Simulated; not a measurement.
The numbers below are computed, except where a source is named.
The neodymium ion Nd43+, configuration [Ne] 3s1 3p5 3d1 (not the ground configuration).

Code: a radial shooting solver on a logarithmic mesh with Libxc functionals. Model: Dirac Kohn-Sham, PBE, spin-unpolarised, spherical densities, finite nucleus; open shells are shared between the two j in proportion to 2j + 1; Fermi nuclear charge, rms radius 4.9123 fm.

Energy parts (eV):
total: -216896.82
kinetic: 236552.06
electron-nucleus: -479202.23
Hartree: 29367.70
exchange-correlation: -3614.34

Orbitals (lengths in bohr, moments of r in powers of bohr; r(max) is where P^2 peaks; r(90%) holds 90 % of the orbital's charge):
orbital     occ.  eigenvalue (eV)  r(90%)      <r^2>   r(max)  small-component weight
1s1/2          2        -46019.71  0.0426  0.0007595  0.01509                4.95e-02
2s1/2          2        -9571.612   0.154    0.01170  0.08523                1.10e-02
2p1/2          2        -9222.715   0.137   0.008527  0.06474                1.10e-02
2p3/2          4        -8691.691   0.145   0.009711  0.07009                1.04e-02
3s1/2          1        -3681.732   0.355    0.06801   0.2311                4.11e-03
3p1/2    1.66667        -3550.830   0.344    0.06202   0.2168                4.05e-03
3p3/2    3.33333        -3419.319   0.357    0.06705   0.2266                3.88e-03
3d3/2        0.4        -3227.433   0.319    0.05043   0.1763                3.73e-03
3d5/2        0.6        -3196.232   0.323    0.05176   0.1791                3.68e-03

The highest occupied level is 3d5/2 at -3196.2 eV. The electron density at the nucleus is 4.479e+05 e/bohr^3.

The run behind this took 0.07 s (wall time) on one thread (processor not recorded).
